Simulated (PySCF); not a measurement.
**How methods differ on the ionisation energy of Pa⁵⁰⁺**

Pa⁵⁰⁺ [Kr] 4d5 (6S) → Pa⁵¹⁺ [Kr] 4d4 (5D), as a difference of total energies. Calculation: PySCF 2.14, in an uncontracted even-tempered set (18 s from 6.4 bohr⁻², ratio 2.5; 14 p from 8.3 bohr⁻², ratio 2.5; 8 d from 8.3 bohr⁻², ratio 2.5; 4 f from 37 bohr⁻², ratio 2.7; 3 g from 56 bohr⁻², ratio 2.7); scalar relativity by spin-free X2C-1e. Correlated levels: outer shells: [Ar] 3d10 frozen; virtual orbitals above 40 to 60 times the deepest correlated orbital energy dropped. The calculations carry no spin-orbit coupling.

```
                method  ionisation energy (eV)
                   UHF                  2872.1
                   LDA                  2871.4
                   PBE                  2871.5
                  PBE0                  2872.2
                r2SCAN                  2872.9
    MP2 (outer shells)                  2872.0
SCS-MP2 (outer shells)                  2871.8
```

Spin-orbit coupling is strong in these open shells (close to jj coupling). The scalar numbers leave it out and a first-order estimate fails, so it can dominate the gap to the real levels.

Breit and QED terms and the two-electron picture change are absent.

For comparison: 2837 ± 4 eV (theoretical estimate listed by NIST; NIST Atomic Spectra Database, ionization energies).
